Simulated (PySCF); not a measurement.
Molecules (atom-mapped SMILES):
1. `[CH3:1][CH2:2][SiH2:3][OH:4]`
2. `[F:1][B:2]([F:3])[CH2:4][CH2:5][CH2:6][C:7]([F:8])([F:9])[F:10]`
3. `[CH3:1][C:2]#[C:3][B:4]([F:5])[F:6]`
4. `[CH3:1][CH2:2][CH2:3][B@@H-:4]([PH3+:5])[Cl:6]`
5. `[OH:1][CH2:2][CH2:3][SiH3:4]`

Couplings at B3LYP/pcJ-1, PySCF 2.14.0 with density-fitted response routines, geometries PBE0-D3(BJ)/def2-SVP, gas phase, one conformer each, non-relativistic. The small spin–dipole term is missing from some H,H and C,H values.

Order these C–H bonds by 1J(C,H), smallest first (hydrogens on one carbon that are equivalent are averaged).
A. molecule 5, H on C2
B. molecule 3, H on C1
C. molecule 1, H on C2
D. molecule 1, H on C1
E. molecule 2, H on C4

Results:

E (122 Hz, sp3 CH2 bonded to B), C (128 Hz, sp3 CH2 bonded to Si), D (133 Hz, methyl carbon), B (139 Hz, propargylic methyl carbon), A (147 Hz, sp3 CH2 bonded to O).

One-bond C–H couplings grow with the s character of the carbon hybrid and with electronegative substituents on the carbon.

Timing: 5 timed runs behind this (B3LYP/pcJ-1 indirect spin-spin coupling; inputs of 9 to 17 atoms) took 18 s to 4.8 min of wall time each (median 34 s), on one thread of Arm Neoverse N1 (where recorded). Some hosts were shared with other jobs.
